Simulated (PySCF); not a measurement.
# Mayer bond orders and bond lengths

Species: C5H10FN.
SMILES with atom numbers: `[CH2:1]=[CH:2][CH2:3][C@@H:4]([F:5])[CH2:6][NH2:7]` (hydrogens: H8, H9 on C1; H10 on C2; H11, H12 on C3; H13 on C4; H14, H15 on C6; H16, H17 on N7)

Geometry (GFN2-xTB, Å), atoms numbered from 1 in this order:
```xyz
17
C5H10FN angstrom
C     -2.661    0.606    0.476
C     -1.660   -0.238    0.637
C     -0.761   -0.689   -0.474
C      0.625   -0.037   -0.416
F      0.502    1.310   -0.724
C      1.330   -0.156    0.944
N      2.706    0.295    0.949
H     -3.282    0.915    1.300
H     -2.898    1.026   -0.487
H     -1.437   -0.645    1.614
H     -1.210   -0.432   -1.436
H     -0.623   -1.771   -0.429
H      1.264   -0.455   -1.209
H      1.310   -1.203    1.258
H      0.782    0.443    1.675
H      3.258   -0.231    0.279
H      2.749    1.274    0.684
```

Bond orders from the PBE0/pcSseg-1 density (PySCF). One conformer (not necessarily the lowest) at the GFN2-xTB geometry, without solvent, vibrations or thermal averaging.

Problem. Where do the orders between heavy atoms depart from those drawn in the SMILES?

Solution. The largest departure is 0.131, at C4–F5 (drawn single, 0.869). Drawn single, order below 0.88: C4–F5 (0.869).

Problem. Set the Mayer orders of the bonds beside their lengths.

Solution. 
| bond | drawn as | length (Å) | Mayer order |
| --- | --- | --- | --- |
| C1–C2 | double | 1.319 | 1.993 |
| C2–C3 | single | 1.498 | 1.025 |
| C3–C4 | single | 1.533 | 1.002 |
| C4–F5 | single | 1.387 | 0.869 |
| C4–C6 | single | 1.537 | 0.981 |
| C6–N7 | single | 1.448 | 1.039 |
| C1–H8 | single | 1.077 | 0.954 |
| C1–H9 | single | 1.078 | 0.952 |
| C2–H10 | single | 1.082 | 0.953 |
| C3–H11 | single | 1.092 | 0.946 |
| C3–H12 | single | 1.092 | 0.936 |
| C4–H13 | single | 1.101 | 0.944 |
| C6–H14 | single | 1.093 | 0.947 |
| C6–H15 | single | 1.092 | 0.934 |
| N7–H16 | single | 1.015 | 0.960 |
| N7–H17 | single | 1.015 | 0.956 |

By pair of heavy elements: C–C: lowest C4–C6 (0.981, 1.537 Å), highest C1–C2 (1.993, 1.319 Å).

Problem. Sum the orders of all bonds at each heavy atom with more than one neighbour and set the sums beside the valence in the SMILES.

Solution. C1 3.899 (drawn 4), C2 3.971 (drawn 4), C3 3.909 (drawn 4), C4 3.796 (drawn 4), C6 3.901 (drawn 4), N7 2.955 (drawn 3). Orders between atoms that aren't bonded are not in these sums.

Mayer orders depend on the basis set.

Run time: the PBE0/pcSseg-1 NMR shielding run behind this (17 atoms in its input) took 22 s of wall time on one thread (processor not recorded).
